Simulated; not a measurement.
Values are calculated unless marked as measured or tabulated.
At IV, 82 electrons, occupied as [Hg] 6p1.75 6d0.25 (fractional occupations, a model configuration).

Level of theory: scalar-relativistic Kohn-Sham, r2SCAN, spin-polarised, spherical densities, finite nucleus; open shells are filled with parallel spins first (spin-orbit coupling, left out, can overturn this in heavy ions); meta-GGA in the generalised Kohn-Sham scheme; Fermi nuclear charge, rms radius 5.5391 fm (a radial shooting solver on a logarithmic mesh with Libxc functionals).

Energy parts (eV):
part                       energy
total                  -622064.63
kinetic                 710232.46
electron-nucleus      -1555782.38
Hartree                 234661.65
exchange-correlation    -11176.36

Orbitals (lengths in bohr, moments of r in powers of bohr; <r^-3> diverges for s and p1/2; r(90%) holds 90 % of the orbital's charge):
orbital  occ.  eigenvalue (eV)       <r^4>  <r^-3>  r(90%)      <r^2>
1s up       1        -96003.48   2.957e-07       -  0.0281  0.0003253
1s down     1        -96003.41   2.957e-07       -  0.0281  0.0003253
2s up       1        -17462.77  0.00004199       -   0.100   0.004909
2s down     1        -17462.76  0.00004199       -   0.100   0.004909
2p up       3        -14858.56  0.00003574   34190  0.0961   0.004237
2p down     3        -14858.52  0.00003574   34190  0.0961   0.004237
3s up       1        -4297.161    0.001493       -   0.243    0.03146
3s down     1        -4297.138    0.001493       -   0.243    0.03146
3p up       3        -3555.303    0.001697    8061   0.252    0.03291
3p down     3        -3555.272    0.001697    8061   0.252    0.03291
3d up       5        -2830.557    0.001307   952.0   0.237    0.02733
3d down     5        -2830.523    0.001307   952.0   0.237    0.02733
4s up       1        -1043.567     0.03176       -   0.520     0.1487
4s down     1        -1043.503     0.03176       -   0.520     0.1487
4p up       3        -799.6171     0.04291    2020   0.561     0.1710
4p down     3        -799.5534     0.04290    2020   0.561     0.1709
4d up       5        -526.2614     0.05648   213.6   0.603     0.1902
4d down     5        -526.1876     0.05645   213.6   0.603     0.1901
4f up       7        -227.7685     0.08104   44.92   0.657     0.2072
4f down     7        -227.6833     0.08098   44.93   0.657     0.2071
5s up       1        -220.8573      0.6967       -    1.12     0.6995
5s down     1        -220.6507      0.6981       -    1.12     0.7003
5p up       3        -150.5606       1.190   405.9    1.28     0.9018
5p down     3        -150.4198       1.186   405.2    1.28     0.9016
5d up       5         -71.4231       3.262   31.18    1.66      1.427
5d down     5         -71.1360       3.112   31.45    1.64      1.403
5f up       0         -13.3230       159.6  0.9384    4.46      9.141
6s up       1         -49.1662       21.50       -    2.66      3.874
6s down     1         -47.0165       19.99       -    2.60      3.730
6p up    1.75         -33.8610       45.54   58.07    3.21      5.621
6p down     0         -31.0189       42.92   62.14    3.16      5.448
6d up    0.25         -17.7015       192.4   3.692    4.62      11.36
6d down     0         -14.2562       172.3   3.976    4.44      10.60
7s up       0         -17.2348       429.2       -    5.59      17.62
7p up       0         -13.0499       934.9   13.39    6.78      26.21

The highest occupied level is 6d up at -17.701 eV. The configuration is held as typed, so some empty levels lie below it. The density falls to 0.001 e/bohr^3 at r = 3.86 bohr.

The run behind this took 0.4 s of wall time on one thread (processor not recorded).
